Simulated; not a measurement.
Task: Calculated with a radial shooting solver on a logarithmic mesh with Libxc functionals: scalar-relativistic Kohn-Sham, LDA (Slater exchange, Perdew-Wang correlation), spin-polarised, spherical densities, finite nucleus; open shells are filled with parallel spins first (spin-orbit coupling, left out, can overturn this in heavy ions); Fermi nuclear charge, rms radius of each element as measured or else 0.836 A^(1/3) + 0.57 fm. Response by self-consistent Sternheimer equations with the Hartree and adiabatic LDA kernel, the relativistic mass of each level held fixed and spin-orbit coupling left out. For heavy and open-shell atoms this level of theory can miss by tens of per cent. Rank Er+, Np, Er3+, Ba+, Ga+, No2+, Os+ (NIST ground configurations) by static dipole polarisability, largest first.

Result: Np 139.7, Ba+ 110.6, Er+ 58.36, Os+ 26.23, Ga+ 16.70, No2+ 8.690, Er3+ 5.023 bohr^3.

Time and hardware: 7 timed runs behind this needed 0.63 to 4.2 s of wall time each (median 1.5 s), on one thread (processor not recorded).
